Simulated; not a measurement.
Reactions of CH8AlGeN (`[NH2][AlH][CH2][GeH3]`).

Isolated molecules relaxed with PBE0-D4/def2-TZVP; ΔE leaves out vibrations. CBS: MP2 limit from def2 TZ/QZ plus the TZ coupled-cluster correction, frozen cores. This one scheme is used for every species. Elements past krypton have def2 core potentials. For Ge, Te outer-core shells are correlated without core-valence functions, which leaves a few kJ/mol of doubt a bond. Scalar relativity is left out up to krypton. One conformer a species, not always the lowest.

Order these by ΔE at CCSD(T)/CBS, lowest first. (An estimate is asked.)
A. `[NH2][AlH][CH2][GeH3]` + `OCN[SiH3]` → `OC[NH][GeH3]` + `[NH2][AlH][CH2][SiH3]`
B. `[NH2][AlH][CH2][GeH3]` + NH₃ → `N[CH2][GeH3]` + `[NH2][AlH2]`
C. `[NH2][AlH][CH2][GeH3]` + H₂ → `[AlH2][CH2][GeH3]` + NH₃
D. `[NH2][AlH][CH2][GeH3]` + `CC(F)[TeH]` → `[CH3][AlH][CH2][GeH3]` + `NC(F)[TeH]`
E. `[NH2][AlH][CH2][GeH3]` + `BO` → `B[O][AlH][NH2]` + `[CH3][GeH3]`
F. `[NH2][AlH][CH2][GeH3]` + `OCS[SiH3]` → `OC[S][GeH3]` + `[NH2][AlH][CH2][SiH3]`
G. `[NH2][AlH][CH2][GeH3]` + `F[SiH]([SiH3])S` → `F[SiH](S)[GeH3]` + `[NH2][AlH][CH2][SiH3]`

E (-30.2 kcal/mol), G (-6.9 kcal/mol), F (-0.4 kcal/mol), A (+7.8 kcal/mol), C (+19.7 kcal/mol), B (+25.7 kcal/mol), D (+28.4 kcal/mol).

Largest T1 diagnostic: 0.014, for `BO`.

Wall-clock times of runs on species here (2 to 13 atoms): PBE0-D4/def2-TZVP relaxation (19 runs), 0.15 s to 2 min each; PBE0-D4/def2-TZVP vibrational analysis (14 runs), 0.15 s to 3 min each. They ran on 2 to 4 threads of various AMD EPYC, Arm Neoverse and Intel Xeon processors (where recorded). Some hosts were shared, so the times are rough. The program was a development build.
